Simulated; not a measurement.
Results of a calculation; reference values are marked as such.
The polonium ion Po35+, 49 electrons, occupied as [Kr] 4d10 4f3.

Level of theory: scalar-relativistic Kohn-Sham, PBE, spin-polarised, spherical densities, finite nucleus; open shells are filled with parallel spins first (spin-orbit coupling, left out, can overturn this in heavy ions); Fermi nuclear charge, rms radius 5.5628 fm (a radial shooting solver on a logarithmic mesh with Libxc functionals).

Energy parts (eV):
total: -585515.59
kinetic: 668435.41
electron-nucleus: -1396937.93
Hartree: 152456.88
exchange-correlation: -9469.96

Orbitals (lengths in bohr, moments of r in powers of bohr; r(max) is where P^2 peaks; r(90%) holds 90 % of the orbital's charge):
| orbital | occ. | eigenvalue (eV) | <r> | r(90%) | <1/r> | r(max) |
|---|---|---|---|---|---|---|
| 1s down | 1 | -94559.50 | 0.01554 | 0.0285 | 105.2 | 0.009481 |
| 1s up | 1 | -94559.49 | 0.01554 | 0.0285 | 105.2 | 0.009481 |
| 2s up | 1 | -18175.65 | 0.06540 | 0.102 | 24.72 | 0.05526 |
| 2s down | 1 | -18175.50 | 0.06540 | 0.102 | 24.72 | 0.05526 |
| 2p up | 3 | -15708.23 | 0.05969 | 0.0975 | 21.54 | 0.04623 |
| 2p down | 3 | -15708.10 | 0.05968 | 0.0975 | 21.54 | 0.04623 |
| 3s up | 1 | -5428.292 | 0.1681 | 0.246 | 9.196 | 0.1557 |
| 3s down | 1 | -5423.877 | 0.1681 | 0.246 | 9.203 | 0.1556 |
| 3p up | 3 | -4724.065 | 0.1702 | 0.254 | 8.280 | 0.1562 |
| 3p down | 3 | -4719.524 | 0.1701 | 0.254 | 8.286 | 0.1561 |
| 3d up | 5 | -4030.953 | 0.1542 | 0.238 | 7.749 | 0.1273 |
| 3d down | 5 | -4027.492 | 0.1541 | 0.238 | 7.754 | 0.1273 |
| 4s up | 1 | -2182.178 | 0.3523 | 0.501 | 4.203 | 0.3405 |
| 4s down | 1 | -2175.991 | 0.3526 | 0.501 | 4.197 | 0.3406 |
| 4p up | 3 | -1935.549 | 0.3696 | 0.529 | 3.829 | 0.3564 |
| 4p down | 3 | -1929.750 | 0.3700 | 0.530 | 3.823 | 0.3565 |
| 4d up | 5 | -1666.818 | 0.3738 | 0.547 | 3.541 | 0.3545 |
| 4d down | 5 | -1661.022 | 0.3743 | 0.547 | 3.535 | 0.3548 |
| 4f up | 3 | -1392.334 | 0.3533 | 0.531 | 3.283 | 0.3001 |
| 4f down | 0 | -1385.529 | 0.3540 | 0.532 | 3.278 | 0.3006 |

The highest occupied level is 4f up at -1392.3 eV. For comparison, the ionisation energy in NIST's Atomic Spectra Database is 1440 eV (theoretical). In exact Kohn-Sham theory the highest level is minus the ionisation energy; the functional's error, spin-orbit coupling or QED terms that a run lacks, the filling of open shells and the uncertainty of a tabulated value can all part the two. Summed over all electrons, <r^2> = 3.816 bohr^2, which gives a Langevin (diamagnetic) susceptibility term of -3.02 x 10^-6 cm^3/mol. Spin moment in Bohr magnetons: 3. The spin density at the nucleus is -32.02 e/bohr^3 (1s 0.10, 2s -7.15, 3s -72.80, 4s 47.83). The electron density at the nucleus is 3.485e+06 e/bohr^3 (large components only). The density falls to 0.001 e/bohr^3 at r = 1.08 bohr.

The run behind this took 0.2 s (wall time) on one thread (processor not recorded).
